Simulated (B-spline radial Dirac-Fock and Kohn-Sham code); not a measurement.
**Ionisation of each subshell: Hs⁸⁰⁺**

System: hassium as Hs⁸⁰⁺ in the configuration [Ar] 3d10 (predicted ground configuration); nuclear rms radius 5.9666 fm (A = 269).

Level of theory: Dirac-Fock ΔSCF + Breit + QED; a B-spline atomic structure program. Electron correlation is not included. Energies are counted from the vacuum level.

All terms are in eV, carry their sign (relaxation lowers the binding energy) and add up to the binding energy; ⟨r⟩ is the mean radius of the orbital in the initial state.

| subshell | −ε (Koopmans) | relaxation | Gaunt | retardation | QED | binding energy | ⟨r⟩ (bohr) |
| --- | --- | --- | --- | --- | --- | --- | --- |
| 1s | 180585.9 | -68.11 | -938.04 | 88.90 | -461.72 | 179206.9 | 0.011 |
| 2s | 40981.8 | -23.19 | -128.67 | 10.78 | -86.55 | 40754.2 | 0.043 |
| 2p1/2 | 39980.4 | -29.50 | -212.34 | 16.06 | -15.95 | 39738.7 | 0.034 |
| 2p3/2 | 31083.4 | -20.66 | -120.28 | 31.53 | -13.33 | 30960.7 | 0.046 |
| 3s | 14970.1 | -3.72 | -31.38 | 3.08 | -20.87 | 14917.2 | 0.112 |
| 3p1/2 | 14521.5 | -4.79 | -48.91 | 3.20 | -4.71 | 14466.3 | 0.104 |
| 3p3/2 | 12271.4 | -2.95 | -27.55 | 7.51 | -4.42 | 12244.0 | 0.124 |
| 3d3/2 | 11620.1 | -4.52 | -22.19 | 2.47 | 0.70 | 11596.6 | 0.106 |
| 3d5/2 | 11211.5 | -3.76 | -16.35 | 2.71 | -0.19 | 11193.9 | 0.112 |

For the deepest level, K (1s), the Breit terms make up -0.474 % of the binding energy, QED -0.258 % and orbital relaxation -0.038 %.

Spin-orbit splittings: 2p 8778.0 eV, 3p 2222.2 eV, 3d 402.6 eV.

Going to the tabulated ground configuration of the next ion removes an electron from M5 (3d5/2), computed at 11193.9 eV. NIST lists 11200 ± 150 eV as the ionisation energy of this species (theoretical), +6.07 eV from the computed value, within the stated uncertainty.
